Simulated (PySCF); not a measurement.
C₂H₉N₃Si₂.
Cartesian coordinates in Å at the GFN2-xTB level; atoms count from 1:
```
atom  x, y, z in Å
C1    -1.774   -0.520   -1.037
N2    -1.720    0.486   -0.002
Si3   -0.327    0.827    0.947
C4    -0.050   -0.463    2.295
N5     0.171   -1.298    3.052
Si6    1.575    0.853   -0.355
N7     2.004   -0.799   -0.609
H8    -2.057   -1.504   -0.648
H9    -0.793   -0.607   -1.500
H10   -2.499   -0.231   -1.802
H11   -2.630    0.647    0.405
H12   -0.719    2.019    1.709
H13    2.623    1.674    0.282
H14    1.409    1.379   -1.715
H15    1.990   -1.437    0.171
H16    2.788   -1.015   -1.204
```

Method: TDDFT CAM-B3LYP/def2-SVPD, vertical, gas phase, core orbitals frozen in the response (PySCF 2.14.0, density-fitted response routines).

Ground-to-excited transition dipoles (e·a0, same axes as the geometry; the sign carries no meaning), for the states with f of 0.002 or more among the lowest 8:

| state | E (hartree) | μx | μy | μz |
| --- | --- | --- | --- | --- |
| S1 | 0.2042 | 0.053 | -0.159 | 0.140 |
| S2 | 0.2153 | 0.144 | -0.011 | 0.221 |
| S4 | 0.2369 | -0.008 | 0.161 | 0.238 |
| S5 | 0.2509 | -0.098 | -0.082 | -0.009 |
| S6 | 0.2545 | 0.022 | 0.081 | -0.180 |
| S7 | 0.2572 | -0.215 | -0.015 | -0.170 |
| S8 | 0.2642 | -0.435 | -0.415 | 0.235 |

Work out the oscillator strengths.

f = (2/3) ΔE |μ|² with ΔE in hartree (27.2114 eV).

```
state  |μ|² (au)  |μ| (D)      f
   S1      0.048     0.55  0.006
   S2      0.070     0.67  0.010
   S4      0.083     0.73  0.013
   S5      0.016     0.33  0.003
   S6      0.039     0.50  0.007
   S7      0.075     0.70  0.013
   S8      0.417     1.64  0.073
```

What angle do the transition dipoles of S4 and S8 make?

|cos θ| = |μa·μb| / (|μa| |μb|) = 0.04, so θ ≈ 88° (taken between 0 and 90°, since the signs are arbitrary).

How is the summed strength of these states shared among x, y and z?

(2/3) Σ ΔE μα² gives 0.046 for x, 0.040 for y and 0.039 for z, 0.125 in all.

What peak molar absorption coefficient would the strongest computed level give as a lone Gaussian band 0.3 eV wide at half height?

ε(max) = 2.175×10⁸ f / FWHM, with the width in cm⁻¹. S8: 2.175×10⁸ × 0.0734 / 2420 ≈ 6600 L mol⁻¹ cm⁻¹.

Time: 1.8 min wall (with the writing of density and orbital grids); peak memory 0.99 GiB. Hardware: one thread, Arm Neoverse N1 (aarch64), shared host with 64 logical CPUs at a one-minute load of 57.

One conformer stands for the species.
